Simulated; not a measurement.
CH3Cl3Ti (`[CH3][Ti]([Cl])([Cl])[Cl]`). The species carries charge 0 and has multiplicity 1.

```tsv
atom	x (Å)	y (Å)	z (Å)
C1	0.344	0.429	0.943
Ti2	-0.293	-0.366	-0.803
Cl3	-2.453	-0.537	-0.588
Cl4	0.319	1.062	-2.328
Cl5	0.722	-2.285	-0.951
H6	-0.135	1.404	1.076
H7	0.064	-0.248	1.755
H8	1.431	0.541	0.897
```

**Question.** List the harmonic frequencies (cm⁻¹, unscaled) at PBE0-D4/def2-TZVP. (Best estimate.)

**Answer.** The program gave: 110, 110, 128, 152, 152, 153, 398, 471, 471, 563, 563, 567, 1149, 1394, 1394, 3029, 3140, 3140.

**Question.** Is this a minimum?

**Answer.** Yes, all 18 modes are real.

**Question.** Give the ideal-gas thermochemistry at 298.15 K and 1 bar (rigid rotor, harmonic oscillator; point group C3v, symmetry number 3).

**Answer.** Zero-point energy 102.2 kJ/mol; H(298) − E = 126.3 kJ/mol; entropy 376.0 J/(mol·K), of which translation 172.9, rotation 113.3, vibration 89.9; G(298) − E = 14.2 kJ/mol.

**Question.** And at 400, 500, 600, 800 and 1000 K?

**Answer.** 
```
T (K)  H − E (kJ/mol)  S (J/mol/K)  G − E (kJ/mol)
  400           138.6        411.3           -25.9
  500           151.5        440.2           -68.6
  600           165.2        465.0          -113.8
  800           194.0        506.4          -211.1
 1000           224.4        540.3          -315.9
```

Wall-clock times of runs on this molecule (8 atoms): PBE0-D4/def2-TZVP relaxation, 19 s; PBE0-D4/def2-TZVP vibrational analysis, 2.2 min. They ran on 4 threads of AMD EPYC 7R43. The hosts were shared, and the program was a development build.
